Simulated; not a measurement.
Consider the substitution at a C–B bond: `CCCBN` + CH₃OH → `CCCOC` + `BN`.

Isolated molecules relaxed with PBE0-D4/def2-TZVP; ΔE leaves out vibrations. CCSD(T)/CBS is the MP2 limit (def2-TZVPP, def2-QZVPP) plus CCSD(T) − MP2 in def2-TZVPP, frozen cores. This one scheme is used for every species. DFT in def2-TZVPP. One conformer a species, not always the lowest.

| level | ΔE (kcal/mol) | difference from CCSD(T)/CBS |
| --- | --- | --- |
| r2SCAN-D4 | 12.9 | -0.9 |
| PBE0-D4 | 13.7 | -0.1 |
| ωB97X-V | 12.1 | -1.7 |
| ωB97M-V | 13.1 | -0.7 |
| B2PLYP | 12.3 | -1.5 |
| PBE | 13.0 | -0.8 |
| r2SCAN | 12.9 | -0.9 |
| PBE0 | 13.5 | -0.3 |
| HF/def2-TZVPP | 10.3 | -3.5 |
| MP2/def2-TZVPP | 13.9 | 0.1 |
| CCSD/def2-TZVPP | 12.9 | -0.9 |
| CCSD(T)/def2-TZVPP | 12.9 | -0.9 |
| HF/def2-QZVPP | 10.3 | -3.5 |
| MP2/def2-QZVPP | 14.5 | 0.7 |
| SCS-MP2/def2-QZVPP | 13.2 | -0.6 |
| CCSD/CBS(def2) | 13.8 | 0.0 |
| CCSD(T)/CBS | 13.8 | 0 |

Largest T1 diagnostic among the species: 0.012.

In def2-TZVPP, CCSD(T) changes the Hartree–Fock value by +2.7 kcal/mol (the triples alone add +0.0 kcal/mol) and MP2 changes it by +3.7 kcal/mol.

CCSD(T)/CBS has its own doubt, a few kJ/mol and more with outer-core shells, so smaller differences from it don't rank the levels.

Wall-clock times of runs on species here (6 to 15 atoms): PBE0-D4/def2-TZVPP single point (4 runs), 0.65 to 3.2 s each; CCSD(T)/def2-TZVPP single point (4 runs), 2.1 s to 14 min each. They ran on 2 to 4 threads of Arm Neoverse V1 or Arm Neoverse V2 (where recorded). Some hosts were shared, and the program was a development build.
